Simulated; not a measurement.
Reactions of C₂H₉FSi₂, SMILES `F[SiH2]CC[SiH3]`.

Isolated molecules relaxed with PBE0-D4/def2-TZVP; ΔE leaves out vibrations. CBS: MP2 limit from def2 TZ/QZ plus the TZ coupled-cluster correction, frozen cores. This one scheme is used for every species. Elements past krypton have def2 core potentials. For Ga, Te outer-core shells are correlated without core-valence functions, which leaves a few kJ/mol of doubt a bond. Scalar relativity is left out up to krypton. One conformer a species, not always the lowest.

Q: Order these by ΔE at CCSD(T)/CBS, lowest first. (Estimate.)
A. `F[SiH2]CC[SiH3]` + `N=C(N)S` → `N=C(S)N[SiH2]F` + `CC[SiH3]`
B. `F[SiH2]CC[SiH3]` + `[F][GaH][F]` → `[F][Ga]([F])[SiH3]` + `CC[SiH2]F`
C. `F[SiH2]CC[SiH3]` + `O[SiH2]N[SiH3]` → `[SiH3]N[SiH2]O[SiH3]` + `CC[SiH2]F`
D. `F[SiH2]CC[SiH3]` + `C=C[SiH2]O` → `C=C[SiH2]O[SiH2]F` + `CC[SiH3]`
E. `F[SiH2]CC[SiH3]` + `[OH][Ga]([F])[F]` → `[F][Ga]([F])[O][SiH3]` + `CC[SiH2]F`
F. `F[SiH2]CC[SiH3]` + H₂ → `C[SiH2]F` + `C[SiH3]`
G. `F[SiH2]CC[SiH3]` + `O[SiH2][TeH]` → `O[SiH]([SiH3])[TeH]` + `CC[SiH2]F`

A: D (-138.0 kJ/mol), C (-118.7 kJ/mol), E (-109.2 kJ/mol), F (-85.4 kJ/mol), A (-76.3 kJ/mol), B (-44.5 kJ/mol), G (-17.0 kJ/mol).

Largest T1 diagnostic: 0.015, for `[F][Ga]([F])[SiH3]`.

Wall times of runs on species here: PBE0-D4/def2-TZVP vibrational analysis (15 runs), 0.15 s to 4 min each. They ran on 2 to 4 threads of various AMD EPYC, Arm Neoverse and Intel Xeon processors (where recorded), plus one NVIDIA H100 GPU for 2 of the runs. Some shared hosts and GPUs; development build.
